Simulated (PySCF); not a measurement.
Ga(F)(Cl)2(OH2) (Cl2FGaH2O), SMILES O.[Cl][Ga]([F])[Cl] (of its parts, which are bonded in the computed structure), neutral, multiplicity 1.

Coordinates come from a B3LYP-D3(BJ)/def2-SVP optimisation. The structure was generated by enumeration; whether it is a known compound was not checked.

Two levels are set side by side: TDDFT-PBE/def2-SVPD (PySCF) and TDDFT-PBE0/def2-SVPD (PySCF). Vertical, same geometry. The lowest singlet is HOMO→LUMO 99 % with PBE and HOMO→LUMO 94 % with the other functional; states are paired by order. Differences are taken from unrounded values.

| quantity | TDDFT-PBE0 | TDDFT-PBE | TDDFT-PBE minus TDDFT-PBE0 |
|---|---|---|---|
| lowest singlet excitation (eV) | 6.41 | 5.47 | -0.94 |
| lowest triplet excitation (TDA) (eV) | 6.05 | 5.23 | -0.82 |
| first bright state (f over 0.05) (eV) | 6.85 | 6.73 | -0.12 |
| its oscillator strength | 0.06 | 0.05 | -0.01 |

Functionals without exact exchange tend to place singlet excitations lower, as here. Differences between two approximate levels are no errors against the true value.

Rough cost on one machine, each run with all the roots and properties that it gave: TDDFT-PBE0 against TDDFT-PBE about 5 times.
